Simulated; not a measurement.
C₃H₉Y⁻, that is YMe3 with one electron more. Total charge -1; doublet. Geometry PBE-D4/def2-SVP, that of the neutral singlet; atoms count from 1.

```xyz
13

Y    -0.910    0.326    0.040
C     0.601    1.696    1.176
H     1.118    2.416    0.500
H     1.395    1.060    1.634
H     0.159    2.291    2.010
C    -0.669   -1.800    0.974
H     0.114   -2.359    0.409
H    -1.587   -2.433    0.944
H    -0.332   -1.763    2.036
C    -0.100    0.165   -2.143
H    -0.192   -0.867   -2.553
H     0.987    0.416   -2.151
H    -0.584    0.852   -2.877
```

In the def2 sets Y takes a core potential; there is no spin–orbit coupling. The highest occupied level of the charge -1 doublet lies above zero (up to 0.73 eV). By energy differences its removal costs 0.72 eV (vertical, to the charge 0 singlet, at PBE0-D4/def2-TZVPD); a positive level beside a positive removal energy at the same level points to self-interaction error.

**Question.** Estimate the Mulliken populations from the PBE0/def2-TZVPD orbitals of the program.

**Answer.** 
```tsv
atom	charge (e)	spin (α − β)	d electrons
Y1	0.24	1.06	1.19
C2	-1.09	0.00	–
H3	0.23	-0.01	–
H4	0.20	0.00	–
H5	0.25	-0.01	–
C6	-1.09	0.00	–
H7	0.20	0.00	–
H8	0.25	-0.01	–
H9	0.23	-0.01	–
C10	-1.09	0.00	–
H11	0.23	-0.01	–
H12	0.20	0.00	–
H13	0.25	-0.01	–
```
Mulliken values and Mayer orders depend strongly on the basis. With diffuse functions, as here, like atoms can get unlike values, and bond orders can come out too low or too high.

**Question.** Where does the spin sit?

**Answer.** Summed by element: Y 1.06, C 0.01, H -0.07, of 1 unpaired in all. Largest on single atoms: Y1 1.06, H13 -0.01, H8 -0.01.

**Question.** And the Mayer bond orders between bonded heavy atoms (over 0.3)?

**Answer.** Y1–C2 0.75 (2.33 Å); Y1–C6 0.74 (2.33 Å); Y1–C10 0.75 (2.33 Å).
